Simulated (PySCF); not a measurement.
# Computed structure and properties of Lu(amd)3

System: Lu(amd)3 (singlet in the valence; each metal's 4f electrons, 14 of them, lie in its core potential, out of spins and levels); start: displaced along the imaginary mode (D3). Method: PySCF 2.14.0, RKS r2SCAN, Lu lcecp-1-SVP with ECP60, N def2-SVP, C def2-SVP, H def2-SVP; non-relativistic Hamiltonian with scalar-relativistic core potentials where named; density fitting; no spin-orbit coupling.

Input of the relaxation:

```python
mol = gto.M(atom='''
Lu    -0.00000     0.00000    -0.00000
N      2.05751     0.14991     1.13122
N      2.05751    -0.14994    -1.13122
C      2.74675    -0.00002     0.00000
H      3.85806    -0.00003     0.00000
H      2.61583     0.24998     1.97717
H      2.61582    -0.25002    -1.97717
N     -1.15858     1.70690     1.13122
N     -0.89890     1.85682    -1.13122
C     -1.37336     2.37877     0.00000
H     -1.92901     3.34119     0.00000
H     -1.52440     2.14038     1.97717
H     -1.09139     2.39038    -1.97717
N     -0.89893    -1.85681     1.13122
N     -1.15860    -1.70689    -1.13122
C     -1.37339    -2.37875    -0.00000
H     -1.92905    -3.34117    -0.00000
H     -1.09142    -2.39036     1.97717
H     -1.52443    -2.14036    -1.97717''',
    basis={'Lu': 'lcecp-1-SVP', 'N': 'def2-SVP', 'C': 'def2-SVP', 'H': 'def2-SVP'},
    ecp={'Lu': 'lcecp-1-SVP'},
    charge=0, spin=0)
mf = dft.RKS(mol, xc='R2SCAN')
mf.grids.atom_grid = (50, 194)  # f atoms: unpruned, at least (60, 302)
mf = mf.density_fit()  # fitting sets: Lu AutoAux, N def2-universal-JKFIT, C def2-universal-JKFIT, H def2-universal-JKFIT
mf.conv_tol = 1e-08; mf.max_cycle = 55
mf.kernel(dm0)  # dm0: converged density of the start geometry
# quasi-Newton relaxation in Cartesian coordinates to a largest gradient under 0.00045 Eh/bohr, steps kept in the point group
```

Run from Python with OMP_NUM_THREADS=4; the lines above give its settings. Where DIIS fails, smearing, a level shift and second-order steps follow.
It took 3 min on 4 threads of AMD EPYC 9R45 96-Core Processor (Zen 5), with other jobs on the host, from the converged density of the start.

Course of the relaxation:

```tsv
step	energy above end (eV)	largest force component within the symmetry (eV/Å)
0	0.0988	0.375
1	0.0788	0.134
2	0.0764	0.035
3	0.0729	0.114
4	0.0640	0.320
5	0.0547	0.396
6	0.0384	0.300
7	0.0202	0.098
10	0.0048	0.220
11	0.0015	0.058
12	0.0007	0.028
13	0.0002	0.037
14	0.0001	0.010
15	0.0000	0.005
```
(The steps between are left out.)

Relaxed geometry (D3):

```xyz
19

Lu    0.0000    0.0000    0.0000
N     2.0468    0.4728    1.0315
N     2.0468   -0.4729   -1.0315
C     2.7323    0.0000    0.0000
H     3.8435    0.0000    0.0000
H     2.6137    0.8222    1.7960
H     2.6137   -0.8222   -1.7960
N    -1.4329    1.5362    1.0315
N    -0.6139    2.0090   -1.0315
C    -1.3661    2.3662    0.0000
H    -1.9217    3.3286    0.0000
H    -2.0189    1.8524    1.7960
H    -0.5948    2.6746   -1.7960
N    -0.6139   -2.0090    1.0315
N    -1.4329   -1.5361   -1.0315
C    -1.3662   -2.3662    0.0000
H    -1.9218   -3.3285    0.0000
H    -0.5948   -2.6746    1.7960
H    -2.0189   -1.8524   -1.7960
```

```json
{"contact": "Lu1–N2 (amd)", "Å": "2.340"}
{"contact": "Lu1–N9 (amd)", "Å": "2.340"}
{"contact": "Lu1–N15 (amd)", "Å": "2.340"}
```

On the finer grid (75, 302):

```json
{
 "HOMO": "-5.10 eV",
 "LUMO": "-0.23 eV",
 "Dipole about the centre of mass": "0.00 D",
 "Set of Mulliken populations of Lu1 outside the core potential": "s 2.41, p 6.42, d 1.19, f 0.06",
 "D3(BJ) dispersion energy (not in the energies)": "-0.149 eV"
}
```

| atom | Mulliken (e) | Löwdin (e) | spin (e) |
| --- | --- | --- | --- |
| Lu1 | 0.93 | 0.35 | 0.00 |
| N2 | -0.41 | -0.20 | 0.00 |
| N3 | -0.41 | -0.20 | 0.00 |
| C4 | 0.21 | 0.11 | 0.00 |
| H5 | 0.02 | 0.01 | 0.00 |
| H6 | 0.14 | 0.08 | 0.00 |
| H7 | 0.14 | 0.08 | 0.00 |
| N8 | -0.41 | -0.20 | 0.00 |
| N9 | -0.41 | -0.20 | 0.00 |
| C10 | 0.21 | 0.11 | 0.00 |
| H11 | 0.02 | 0.01 | 0.00 |
| H12 | 0.14 | 0.08 | 0.00 |
| H13 | 0.14 | 0.08 | 0.00 |
| N14 | -0.41 | -0.20 | 0.00 |
| N15 | -0.41 | -0.20 | 0.00 |
| C16 | 0.21 | 0.11 | 0.00 |
| H17 | 0.02 | 0.01 | 0.00 |
| H18 | 0.14 | 0.08 | 0.00 |
| H19 | 0.14 | 0.08 | 0.00 |

The 4f levels lie in the core potential and are missing.

No frequency check is given for this geometry.

Taking off one amd (charge -1, singlet; the rest: singlet) in vacuum, both parts rigid, costs 9.44 eV; the small basis without counterpoise inflates it. Most of it is the attraction of opposite charges; other ways to part are cheaper, and one spin state was tried for the rest.

Rigid scan of amd along the line from its metal:

distance to the donors' midpoint (Å), energy (eV) and a bar:
```
     1.75      0.710 ######
     1.85      0.274 ##
     1.95      0.057 
     2.05      0.000 
     2.15      0.059 
     2.25      0.204 ##
     2.45      0.645 #####
     2.75      1.466 ############
     3.15      2.552 #####################
     3.65      3.688 ##############################
```

One start shape was tried, so this needn't be the lowest isomer.

An lcecp potential fixes the number of 4f electrons, so in runs with it no electron can move into or out of that shell.
